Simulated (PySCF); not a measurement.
Caution: the highest occupied level lies above zero, a sign of self-interaction error; by Delta-SCF the extra electron is bound.

# C8H7, SMILES `C=Cc1c[c-]ccc1` (charge -1, multiplicity 1)

Method: TPSSh-D3(BJ)/def2-TZVPD // B3LYP-D3(BJ)/def2-SVPD (PySCF).

```
Item                                                     Result
--------------------------------------  -----------------------
HOMO                                                    0.72 eV
vertical detachment energy (Delta-SCF)                  1.42 eV
total energy                                       -309.1503 Ha
cost                                    roughly 50 core-minutes
```

```xyz
15

C     -2.3577     1.2133     0.5848
C     -1.5615     0.1571     0.8429
C     -0.2504    -0.1742     0.2767
C      0.4103    -1.3516     0.7068
C      1.6730    -1.8101     0.2604
C      2.2423    -0.9415    -0.7022
C      1.6351     0.2414    -1.1687
C      0.3891     0.6345    -0.6862
H     -2.0801     1.9903    -0.1312
H     -3.3187     1.3295     1.0890
H     -1.9216    -0.5740     1.5777
H     -0.1397    -1.9415     1.4602
H      3.2275    -1.1817    -1.1337
H      2.1407     0.8644    -1.9181
H     -0.0820     1.5515    -1.0479
```
Charge -1, spin multiplicity 1.
